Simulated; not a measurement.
Reaction (formal exchange of groups at a C–C bond): `FC[CH2][GeH2][F]` + `[GaH2][SnH3]` → `F[CH2][GaH][SnH3]` + `[CH3][GeH2][F]`

Computed with an electronic-structure code on PBE0-D4/def2-TZVP structures; ΔE is electronic, products minus reactants. CCSD(T)/CBS is the MP2 limit (def2-TZVPP, def2-QZVPP) plus CCSD(T) − MP2 in def2-TZVPP, frozen cores. DFT in def2-TZVPP. def2 core potentials past Kr. For Ga, Ge, Sn outer-core shells are correlated without core-valence functions, which leaves a few kJ/mol of doubt a bond. Scalar relativity is left out up to krypton. Each species was taken in one conformer, which may not be the lowest.

```
             level  ΔE (kJ/mol)
               PBE        -14.8
SCS-MP2/def2-TZVPP        -10.1
CCSD(T)/def2-TZVPP        -10.2
    MP2/def2-QZVPP        -13.6
```

What does CCSD(T)/CBS give? (An estimate is asked.)

The program gave: -13.2 kJ/mol. The listed levels differ from it by -1.6, 3.1, 3.0, -0.4 kJ/mol.

Largest T1 diagnostic among the species: 0.014.

In def2-TZVPP, CCSD(T) changes the Hartree–Fock value by −8.4 kJ/mol (the triples alone add −0.9 kJ/mol) and MP2 changes it by −10.2 kJ/mol. From PBE to PBE0 (25 % exact exchange), in def2-TZVPP and without D4, ΔE moves by +4.2 kJ/mol.

CCSD(T)/CBS has its own doubt, a few kJ/mol and more with outer-core shells, so smaller differences from it don't rank the levels.

Wall-clock times of runs on species here (7 to 11 atoms): PBE0-D4/def2-TZVPP single point (4 runs), 2.1 to 7 s each; CCSD(T)/def2-TZVPP single point (4 runs), 48 s to 5.7 min each. They ran on 2 to 4 threads of Arm Neoverse V1 or Arm Neoverse V2 (where recorded). Some hosts were shared, and the program was a development build.
